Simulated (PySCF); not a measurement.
How the electrostatic solvation energy scales with the dielectric constant

System: dimethyl thioether (C$_{2}$H$_{6}$S), singlet, geometry from GFN2-xTB. Level: PySCF with M062X/6-31G*. Sums are taken with unrounded values, so a last digit can differ.

IEF-PCM at a fixed geometry gives E(solvent) - E(gas) = -3.34 kcal/mol in acetonitrile (ε = 35.688). Other solvents: dichloromethane (ε = 8.93), tetrahydrofuran (ε = 7.4257), chloroform (ε = 4.7113), toluene (ε = 2.3741).

### Question
Estimate the other solvents by scaling with f(ε) = (ε - 1)/(2ε + 1) (Onsager, for a dipole).

### Answer
f = 0.4793 for acetonitrile; each estimate is -3.34 × f(ε)/0.4793.
| solvent | f(ε) | estimate (kcal/mol) | IEF-PCM run (kcal/mol) |
|---|---|---|---|
| dichloromethane | 0.4205 | -2.93 | -2.88 |
| tetrahydrofuran | 0.4054 | -2.82 | -2.77 |
| chloroform | 0.3561 | -2.48 | -2.40 |
| toluene | 0.2390 | -1.67 | -1.57 |
The scaling leaves out higher multipoles, the cavity's shape and the solute's polarisation. Cavity and dispersion terms are in neither column.
